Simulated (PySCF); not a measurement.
**Electric field gradients and quadrupole coupling constants**

Al(CO)F3, CAlF3O.
Structure used (PBE0-D3(BJ)/def2-SVP), in Å, numbered top down from 1:
```xyz
6
CAlF3O angstrom
Al    -0.051   -0.001   -0.820
C      0.113   -0.005    1.352
O      0.153    0.002    2.470
F      1.567    0.015   -1.176
F     -0.901    1.420   -0.901
F     -0.881   -1.431   -0.925
```

Field gradients from the PBE0/pcSseg-1 (pcSseg-2 on Al) density (PySCF, non-relativistic), principal values in atomic units, ordered |Vxx| ≤ |Vyy| ≤ |Vzz|:

```json
{"atom": "Al1", "Vxx": "-0.3995", "Vyy": "-0.4070", "Vzz": "0.8065"}
{"atom": "O3", "Vxx": "0.3440", "Vyy": "0.3514", "Vzz": "-0.6954"}
```

Q: Find the asymmetry η = (Vxx − Vyy)/Vzz and the couplings χ = eQV/h (234.96 MHz × Q in barn × V in au), with Q(27Al) = 0.1466 b, Q(17O) = −0.0256 b.

A: 
```json
{"atom": "Al1", "environment": "aluminium bonded to C and 3 F", "nucleus": "27Al", "η": "0.01", "χzz (MHz)": "27.78", "χxx (MHz)": "-13.76", "χyy (MHz)": "-14.02"}
{"atom": "O3", "environment": "oxygen bonded to C", "nucleus": "17O", "η": "0.01", "χzz (MHz)": "4.183", "χxx (MHz)": "-2.069", "χyy (MHz)": "-2.114"}
```

The gradient is axial or nearly so (η below 0.05) at Al1 and O3. 

Q: What is Vzz at Al1 in SI units (1 au = 9.71736 × 10²¹ V/m²)?

A: 0.8065 au = 7.837 × 10²¹ V/m².

Q: And the gradient at the other heavy atoms, for which no coupling is worked out here?

A: 
| atom | environment | Vzz (au) | η |
| --- | --- | --- | --- |
| C2 | carbon bonded to Al and O | -0.923 | 0.00 |
| F4 | fluorine bonded to Al | 0.711 | 0.27 |
| F5 | fluorine bonded to Al | 0.704 | 0.27 |
| F6 | fluorine bonded to Al | 0.706 | 0.27 |

Geometry: PBE0-D3(BJ)/def2-SVP; no solvent, vibrations or thermal averaging. The basis is small and wasn't made for field gradients, so the couplings can be 20 % off.

Time and hardware: the PBE0/pcSseg-1 Al:pcSseg-2 NMR shielding run behind this (6 atoms in its input) needed 12 s (wall time) on one thread (processor not recorded).
